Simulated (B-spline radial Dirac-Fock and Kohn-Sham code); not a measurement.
**Photoelectron lines of Th²⁺ at 2000 eV**

System: the Th²⁺ ion, configuration 1s2 2s2 2p6 3s2 3p6 3d10 4s2 4p6 4d10 4f14 5s2 5p6 5d10 5f1 6s2 6p6 6d1.

These are calculated numbers from a radial finite-basis atomic code; the model is Dirac-Hartree-Slater photoionisation with all multipoles and Dirac-Fock thresholds. The asymmetry parameter β is from the dipole term alone. Kinetic energies are from the vacuum level. Open shells are spread statistically over j, without multiplet splitting.

The last column is dσ/dΩ = σ/(4π) · [1 + β P₂(cos θ)] at θ = 0° from the polarisation vector of linearly polarised light.

| subshell | electrons | binding (eV) | kinetic (eV) | σ (kb) | β | dσ/dΩ (kb/sr) |
| --- | --- | --- | --- | --- | --- | --- |
| 4s | 2 | 1353.2 | 646.8 | 19.9 | 1.66 | 4.20 |
| 4p1/2 | 2 | 1194.5 | 805.5 | 21.0 | 1.23 | 3.73 |
| 4p3/2 | 4 | 990.7 | 1009.3 | 70.6 | 1.25 | 12.6 |
| 4d3/2 | 4 | 735.9 | 1264.1 | 97.1 | 1.03 | 15.7 |
| 4d5/2 | 6 | 698.3 | 1301.7 | 141 | 1.20 | 24.8 |
| 4f5/2 | 6 | 361.9 | 1638.1 | 108 | 1.04 | 17.5 |
| 4f7/2 | 8 | 352.6 | 1647.4 | 136 | 1.04 | 22.1 |
| 5s | 2 | 315.4 | 1684.6 | 6.18 | 1.74 | 1.35 |
| 5p1/2 | 2 | 252.9 | 1747.1 | 6.27 | 1.58 | 1.29 |
| 5p3/2 | 4 | 206.8 | 1793.2 | 17.6 | 1.49 | 3.50 |
| 5d3/2 | 4 | 112.3 | 1887.7 | 17.7 | 1.26 | 3.18 |
| 5d5/2 | 6 | 105.4 | 1894.6 | 25.2 | 1.37 | 4.77 |
| 5f5/2 | 0.43 | 17.29 | 1982.7 | 0.548 | 1.11 | 0.0921 |
| 5f7/2 | 0.57 | 16.82 | 1983.2 | 0.679 | 1.10 | 0.114 |
| 6s | 2 | 63.85 | 1936.1 | 1.31 | 1.75 | 0.286 |
| 6p1/2 | 2 | 44.24 | 1955.8 | 1.16 | 1.62 | 0.242 |
| 6p3/2 | 4 | 36.35 | 1963.6 | 2.97 | 1.53 | 0.598 |
| 6d3/2 | 0.4 | 16.82 | 1983.2 | 0.187 | 1.29 | 0.0340 |
| 6d5/2 | 0.6 | 16.47 | 1983.5 | 0.263 | 1.40 | 0.0501 |

Branching ratios of the spin-orbit partners (statistical value in brackets): 4p 3.36 (2.00), 4d 1.46 (1.50), 4f 1.26 (1.33), 5p 2.81 (2.00), 5d 1.43 (1.50), 5f 1.24 (1.33), 6p 2.56 (2.00), 6d 1.41 (1.50).
